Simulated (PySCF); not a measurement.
C3H11AsBF.
Atom-mapped SMILES: `[BH3-:1][AsH2+:2][C@@H:3]([CH3:4])[CH2:5][F:6]` (hydrogens: H7, H8, H9 on B1; H10, H11 on As2; H12 on C3; H13, H14, H15 on C4; H16, H17 on C5)

Geometry (PBE0-D3(BJ)/def2-SVP, Å), atoms numbered from 1 in this order:
```xyz
17
C3H11AsBF angstrom
B      2.5247    0.1470   -0.7204
As     0.9637   -0.7798    0.1973
C     -0.8074   -0.1020   -0.3140
C     -1.9408   -0.7758    0.4429
C     -0.8126    1.4055   -0.1604
F     -0.6044    1.7330    1.1600
H      3.5213   -0.4559   -0.3618
H      2.2357    0.0084   -1.9016
H      2.4469    1.2956   -0.3123
H      0.8764   -0.7944    1.7045
H      0.7762   -2.2569   -0.0620
H     -0.8690   -0.3268   -1.3930
H     -1.9066   -1.8711    0.3490
H     -2.9158   -0.4365    0.0565
H     -1.8980   -0.5187    1.5116
H     -1.7908    1.8152   -0.4691
H     -0.0202    1.8748   -0.7657
```

Computed with PySCF at PBE0/def2-SVPD, non-relativistic, on one gas-phase PBE0-D3(BJ)/def2-SVP geometry that isn't relaxed in the solvent. The solvent is an IEF-PCM continuum (Bondi radii, 1.10 Å for H, scaled by 1.2), and excitations are vertical TDDFT with non-equilibrium linear response and a frozen core. The model holds no explicit solvent molecules, cavitation or dispersion. Spin–orbit coupling is left out although an atom past zinc is present.

```
run  E − E(gas) (kcal/mol)  HOMO (eV)  HOMO–LUMO gap (eV)  dipole (D)  lowest singlet (eV)  static polarisability (au)
gas                   0.00      -8.27                8.22        4.77                 7.11                        88.8
  P                  -5.75      -8.23                8.52        5.95                 7.38                       111.5
  Q                  -3.16      -8.25                8.40        5.40                 7.26                       100.3
```

Question: The runs were made in chloroform and cyclohexane. Which run belongs to which solvent?

Answer: P = chloroform, Q = cyclohexane. The dielectric constants are 2.017 (cyclohexane), 4.711 (chloroform), and the energy falls further as ε rises. The optical constants n² used for the excitations are 2.04, 2.09 in the same order. In this model the ground state sees the solvent through ε alone.

Question: How constant is the ratio of the lowering to (ε − 1)/(2ε + 1)?

Answer: 
| solvent | (ε − 1)/(2ε + 1) | E − E(gas) (kcal/mol) | ratio (kcal/mol) | polarisation term (kcal/mol) |
| --- | --- | --- | --- | --- |
| cyclohexane | 0.202 | -3.16 | -15.6 | -3.47 |
| chloroform | 0.356 | -5.75 | -16.1 | -6.82 |

The ratio changes by +3.3 % in size from cyclohexane to chloroform. The polarisation term is half the interaction of the solute with the induced surface charges.

The run took about 50 s of CPU time (one thread, shared machine). This is the whole response run at PBE0/def2-SVPD in chloroform, SCF included.
